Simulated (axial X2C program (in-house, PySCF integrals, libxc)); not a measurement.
**What spin–orbit coupling does to FrS⁺**

Calculated with an in-house all-electron X2C program for linear molecules (integrals from PySCF). Spin-free means the one-electron spin-free X2C Hamiltonian; two-component (2c) means X2C with spin–orbit coupling and atomic mean-field two-electron Coulomb and Gaunt terms, so the difference of the two also holds small scalar two-electron terms. Basis: Fr dyall-cv3z [16s18p12d6f1g], S dyall-av3z [9s8p3d2f] (cores contracted in-house); Gaussian nuclei, density fitting, unrestricted open shells. Masses: Fr 223.020 u, S 31.972 u.

Spin-free state: M_S = 1, Λ = 0 (beyond evenly filled blocks: π+α, π-α); fragments Fr+ + S.

| level | Re (Å) | ωe (cm⁻¹) | De (eV) | μ (D) |
| --- | --- | --- | --- | --- |
| PBE0 | 3.787 | 73.1 | 0.232 | -0.85 |
| HF | 4.014 | 59.7 | 0.173 | -1.28 |
| MP2 | 3.818 | 73.7 | 0.223 | n/a |
| CCSD | 3.849 | 71.4 | 0.227 | n/a |
| CCSD(T) | 3.836 | 72.5 | 0.211 | n/a |
| r2SCAN0 | 3.799 | 73.8 | 0.227 | -0.92 |

Correlated methods: 14 electrons correlated (number of frozen shells: Fr 5 s, 4 p, 3 d, 1 f; S 2 s, 1 p), 296 virtual spin orbitals or spinors in MP2, 89 natural virtuals in coupled cluster.

Dipoles are positive if S is the positive end and refer to the centre of mass.

Two-component determinant lowest at the distance of the search:

Ω = 1 (⟨Sz⟩ = 1.00, ⟨Lz⟩ = 0.00 at HF); fragments Fr+ + S.

```json
{"level": "PBE0", "Re (Å)": "3.780", "ωe (cm⁻¹)": "73.6", "De (eV)": "0.234", "μ (D)": "-0.82"}
{"level": "HF", "Re (Å)": "4.014", "ωe (cm⁻¹)": "59.5", "De (eV)": "0.171", "μ (D)": "-1.27"}
{"level": "MP2", "Re (Å)": "3.815", "ωe (cm⁻¹)": "73.9", "De (eV)": "0.200", "μ (D)": "n/a"}
{"level": "CCSD", "Re (Å)": "3.848", "ωe (cm⁻¹)": "71.3", "De (eV)": "0.217", "μ (D)": "n/a"}
{"level": "CCSD(T)", "Re (Å)": "3.834", "ωe (cm⁻¹)": "72.5", "De (eV)": "0.192", "μ (D)": "n/a"}
{"level": "r2SCAN0", "Re (Å)": "3.793", "ωe (cm⁻¹)": "74.4", "De (eV)": "0.231", "μ (D)": "-0.89"}
```

(1) From the two tables, how do the constants change at the CCSD(T) level (2c against spin-free)?

The state is a single determinant with fixed occupations, the lowest that a limited PBE0 search found. Dissociation energies refer to the lowest single-determinant-based atoms at the same level and basis. Density functionals use the spin component along the axis (collinear). CCSD and (T) use frozen natural virtuals with an MP2 correction for the truncation; (T) itself is uncorrected, so its De runs slightly low. The 2c atoms are single determinants rather than J levels; their spin–orbit lowering is only partly caught, and De is too large by that part. This holds for PBE0, r2SCAN0. PBE0 can misorder states that lie within some tenths of an eV, so this need not be the ground state of the molecule. The nearest other spin-free determinant of the search, M_S = 1, Λ = 1, lies 0.32 eV up at the distance of the search. The functionals have no current-density term, which raises determinants with orbital currents, atoms included. With several unpaired electrons one determinant need not be a pure state. Open-shell Ω = 0 determinants with evenly filled partner blocks cannot be reached by this program, so the Ω shown need not be the lowest component. This is the Ω = 1 component of a π² triplet; the 0⁺ component is not one determinant and can lie lowest.

## Answers

(1) At the CCSD(T) level Re falls by 0.002 Å and ωe doesn't move by more than 0.2 cm⁻¹; De changes by -0.019 eV.

Cost: 10 timed runs behind this (inputs of 2 atoms) needed 3.2 to 46 s of wall time each (median 8.5 s), on one thread of Arm Neoverse V2. The hosts were shared, so the times are rough.
